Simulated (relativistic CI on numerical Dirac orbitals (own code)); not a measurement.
Method of calculation: Dirac-Coulomb-Breit CI, KLI orbitals optimised for each configuration, model QED (radiative potential, 1s self-energy scaled to tabulated hydrogen-like ionisation energies), unscaled Slater integrals (own radial code, finite nucleus).

The strongest absorption lines from the ground level of an ion, among the configurations computed and to levels below about 33400 eV (vacuum wavelength in nm, gf): 0.03730 (0.03), 0.03771 (0.025), 0.04095 (0.067), 0.04194 (0.062), 0.05190 (0.21), 0.05591 (0.27), 0.20514 (0.45), 3.9382 (0.0088).

(1) Which ion is it?
A. Fl111+
B. Pb79+
C. Cf97+
D. Cf95+

Answers

(1) D. Cf95+ has 3 electrons and the ground level 2s 2S_1/2; the strongest line goes to 2p 2P°_3/2. The pattern of lines fixes the number of electrons, and along that sequence the line energies rise steadily with the charge (about as its square where n changes within one kind of shell, about linearly where n is kept but much faster in heavy ions where fine structure, which grows about as Z⁴, sets the gap, and irregularly where shells cross), which fixes Z. Configurations outside the model, such as inner-shell arrays, can give stronger lines. At this charge energies of transitions that change n are usually good to better than 1 %, and those within a shell (Δn = 0) to a few per cent.

Time and hardware: the run behind this took 0.6 s of wall time on one thread (processor not recorded).
